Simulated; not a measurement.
Input:

Input:
```yaml
crystal:
  periodic: [false, false, false]
  atoms:
    - {symbol: Mo, position_ang: [0.39238693, 0.20750457, 0.10886257]}
    - {symbol: O, position_ang: [1.84295581, -0.39283238, -0.48371961]}
    - {symbol: Cl, position_ang: [-1.83669987, -0.32779605, -0.04132183]}
basis:
  gaussian:
    orbitals: def2-TZVPD
hamiltonian:
  xc: {name: BHLYP}
total_charge: 1
magnetization: {spin_polarized: true, initial_magnetization: 2}
```

Problem. Predict the final energy.

Solution. -603.24266 Eh (BHLYP/def2-TZVPD). The basis has 126 functions.

This state (charge 1, triplet) is run at the relaxed geometry of the species with charge 0 and multiplicity 4.
